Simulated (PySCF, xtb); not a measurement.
C5H6O2. Atoms are numbered in the order given.

```xyz
13

O      2.6938     0.6447    -0.7778
C      1.9267    -0.1212    -0.2637
C      0.9525     0.2433     0.8372
C     -0.4419    -0.0297     0.4187
C     -1.4201    -0.9211     0.6621
O     -2.3622    -0.4505    -0.2129
C     -1.3971     0.5695    -0.5842
H      1.8576    -1.1915    -0.5950
H      1.1920    -0.3758     1.7191
H      1.1152     1.3006     1.1005
H     -1.6176    -1.7906     1.2941
H     -1.7892     1.5749    -0.3650
H     -1.1309     0.4841    -1.6495
```
Charge 0, spin multiplicity 1.

Geometry: PBE0-D3(BJ)/def2-SVP. This is a generated structure with no PubChem entry under its InChIKey; it may be hypothetical. One conformer was computed; it need not be the lowest.

Level of theory: PySCF with IEF-PCM-PBE0/def2-SVP.

The values are the electrostatic part of the solvation free energy, E(continuum) − E(gas) at the gas-phase geometry, in a cavity of scaled van der Waals radii (PySCF's table); cavitation and dispersion terms are not included. In vacuum the orbital gap is 5.80 eV. The dipole moment in vacuum is 1.80 D.

Computed values in water (ε = 78.36), diethylether (ε = 4.24), toluene (ε = 2.37):
```
solvent           ε  ΔG(elec) (kcal/mol)  dipole (D)  gap (eV)
------------  -----  -------------------  ----------  --------
water         78.36                 -6.5        2.20      5.74
diethylether   4.24                 -4.4        2.07      5.75
toluene        2.37                 -3.1        1.99      5.76
```

For comparison, GFN2-xTB/ALPB(water) (xtb, at the GFN2-xTB geometry, all terms of that model) gives -2.7 kcal/mol.
